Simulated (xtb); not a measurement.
C3H5ClOSi, SMILES C1=C[Si@@H](Cl)CO1. All values are semi-empirical tight-binding results from xtb (GFN2-xTB unless named), good for trends rather than for accurate numbers. Geometry optimised at GFN2-xTB. The structure was generated by enumeration; whether it is a known compound was not checked. One conformer was computed; it need not be the lowest.

Computed properties:
```
Quantity                                              Result
---------------------------------------------  -------------
orbital gap                                          4.18 eV
dipole moment                                         1.40 D
zero-point energy                              45.8 kcal/mol
G − E(el) at 298.15 K (modified RRHO)          26.1 kcal/mol
static polarisability (D4 model)                  78.0 bohr³
solvation energy, GFN2-xTB/ALPB(water)         -0.8 kcal/mol
solvation energy, GFN2-xTB/ALPB(acetonitrile)  -4.2 kcal/mol
```
